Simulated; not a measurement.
No, 102 electrons, occupied as [Hg] 5f14 6p5.5 7s2 6d0.5 (fractional occupations, a model configuration). Method: Dirac Kohn-Sham, PBE, spin-unpolarised, spherical densities, finite nucleus; open shells fill j = l - 1/2 first; Fermi nuclear charge, rms radius 5.9 fm (estimated from 0.836 A^(1/3) + 0.57 fm); computed with a radial shooting solver on a logarithmic mesh with Libxc functionals.

Unscreened Slater integrals over Kohn-Sham orbitals (cm^-1). Large and small components are both included. Empty in this configuration: 7p1/2.

\begin{tabular}{lr}
integral & value \\ \hline
F0(6d3/2,6d3/2) & 58754 \\
F2(6d3/2,6d3/2) & 27655 \\
F0(6d3/2,7s1/2) & 55756 \\
G2(6d3/2,7s1/2) & 23748 \\
F0(6d3/2,5f7/2) & 80054 \\
F2(6d3/2,5f7/2) & 19911 \\
G3(6d3/2,5f7/2) & 7827.9 \\
G5(6d3/2,5f7/2) & 5753.3 \\
F0(6d3/2,5f5/2) & 80374 \\
F2(6d3/2,5f5/2) & 19167 \\
G1(6d3/2,5f5/2) & 9800.7 \\
G3(6d3/2,5f5/2) & 7069.3 \\
F0(6d3/2,7p1/2) & 44908 \\
G1(6d3/2,7p1/2) & 20320 \\
F0(7s1/2,7s1/2) & 54351 \\
F0(7s1/2,5f7/2) & 69711 \\
G3(7s1/2,5f7/2) & 3380.8 \\
F0(7s1/2,5f5/2) & 69910 \\
G3(7s1/2,5f5/2) & 3060.4 \\
F0(7s1/2,7p1/2) & 44676 \\
G1(7s1/2,7p1/2) & 26846 \\
F0(5f7/2,5f7/2) & 187780 \\
F2(5f7/2,5f7/2) & 91589 \\
F4(5f7/2,5f7/2) & 59454 \\
F6(5f7/2,5f7/2) & 43558 \\
F0(5f7/2,5f5/2) & 191380 \\
F2(5f7/2,5f5/2) & 93557 \\
F4(5f7/2,5f5/2) & 60808 \\
G2(5f7/2,5f5/2) & 93375 \\
G4(5f7/2,5f5/2) & 60714 \\
G6(5f7/2,5f5/2) & 44515 \\
F0(5f7/2,7p1/2) & 51365 \\
G4(5f7/2,7p1/2) & 1369.3 \\
F0(5f5/2,5f5/2) & 195170 \\
F2(5f5/2,5f5/2) & 95730 \\
F4(5f5/2,5f5/2) & 62326 \\
F0(5f5/2,7p1/2) & 51451 \\
G2(5f5/2,7p1/2) & 1443.6 \\
F0(7p1/2,7p1/2) & 39022 \\
\end{tabular}

Cost: the run behind this needed 0.31 s of wall time on one thread (processor not recorded).
